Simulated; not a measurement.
Isolated molecules relaxed with PBE0-D4/def2-TZVP; ΔE leaves out vibrations. CBS: MP2 limit from def2 TZ/QZ plus the TZ coupled-cluster correction, frozen cores. This one scheme is used for every species. DFT in def2-TZVPP. B3LYP here is the variant with VWN-RPA as its local correlation; programs differ in this. Each species was taken in one conformer, which may not be the lowest.

`[CH3][AlH][CH2][SiH2]F` + `BO` → `B[O][AlH][CH3]` + `C[SiH2]F`  (ligand exchange at the Al–C bond)

Question: Is it downhill or uphill in electronic energy at CCSD(T)/CBS, and by how much? (Best estimate.)

Answer: Computed: Downhill: ΔE = -127.8 kJ/mol.

Question: What do these levels give: PBE-D4, r2SCAN-D4, ωB97X-V, ωB97M-V, r2SCAN, B3LYP, SCS-MP2/def2-TZVPP, CCSD/def2-TZVPP, CCSD(T)/def2-TZVPP, MP2/def2-QZVPP, SCS-MP2/def2-QZVPP, CCSD/CBS(def2)? (An estimate is asked.)

Answer: The calculation gave: PBE-D4 -117.9, r2SCAN-D4 -129.6, ωB97X-V -128.6, ωB97M-V -127.0, r2SCAN -130.5, B3LYP -138.8, SCS-MP2/def2-TZVPP -133.3, CCSD/def2-TZVPP -131.2, CCSD(T)/def2-TZVPP -127.5, MP2/def2-QZVPP -129.3, SCS-MP2/def2-QZVPP -133.8, CCSD/CBS(def2) -131.5 kJ/mol.

Largest T1 diagnostic among the species: 0.014.

In def2-TZVPP, CCSD(T) changes the Hartree–Fock value by +22.8 kJ/mol (the triples alone add +3.6 kJ/mol) and MP2 changes it by +21.7 kJ/mol. The D4 term adds +4.5 kJ/mol with B3LYP and +2.7 kJ/mol with PBE0; it sums over pairs of atoms, weighted by their polarisabilities, and B3LYP, whose exchange is more repulsive, gets the larger term.

Wall times of runs on species here (5 to 13 atoms): PBE-D4/def2-TZVPP single point (4 runs), 0.75 to 3.3 s each on 2 to 4 threads; B97M-V/def2-TZVPP single point (3 runs), 2.5 to 12 s each on 2 threads; CCSD(T)/def2-QZVPP single point, 37 s on 2 threads; PBE0-D4/def2-TZVP vibrational analysis (3 runs), 13 s to 2.2 min each on 2 threads. They ran on AMD EPYC 7R13 or Arm Neoverse V1 (where recorded). Some hosts were shared, so the times are rough. The program was a development build.
